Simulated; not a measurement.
Reactions of C₂H₈AlClSi, SMILES `[AlH2][CH2][SiH2]CCl`.

Calculated with an electronic-structure code (gas phase, PBE0-D4/def2-TZVP geometries, no zero-point term in ΔE). CCSD(T)/CBS adds triple-zeta CCSD(T) − MP2 to the extrapolated MP2 energy (def2 sets, frozen cores). This one scheme is used for every species. Functionals use def2-TZVPP. def2 core potentials past Kr. For In outer-core shells are correlated without core-valence functions, which leaves a few kJ/mol of doubt a bond. One conformer a species, not always the lowest. Close contacts that the SMILES don't draw, and that count in the energies: In···Cl 2.94 Å in `ClC[CH2][InH2]`.

| reaction | PBE-D4 (kJ/mol) |
| --- | --- |
| `[AlH2][CH2][SiH2]CCl` + H₂O → `[OH][AlH2]` + `C[SiH2]CCl` | -122 |
| `[AlH2][CH2][SiH2]CCl` + H–F → `F[SiH2][CH2][AlH2]` + `CCl` | -133 |
| `[AlH2][CH2][SiH2]CCl` + `ClCCCl` → `ClCC(Cl)CCl` + `[AlH2][CH2][SiH3]` | 30 |
| `[AlH2][CH2][SiH2]CCl` + `[CH3][InH2]` → `ClC[CH2][InH2]` + `[AlH2][CH2][SiH3]` | 22 |

(1) Give the CCSD(T)/CBS values in the same order. (Estimate.)

Largest T1 diagnostic: 0.013, for `[CH3][InH2]`.

Answers

(1) The program gave: -126, -141, 28, 17 kJ/mol.

Wall-clock times of runs on species here: PBE0-D4/def2-TZVP vibrational analysis (11 runs), 0.8 s to 8.9 min each. They ran on 2 to 4 threads of various AMD EPYC, Arm Neoverse and Intel Xeon processors (where recorded), plus one NVIDIA H100 GPU for one of the runs. Some shared hosts and GPUs; development build.
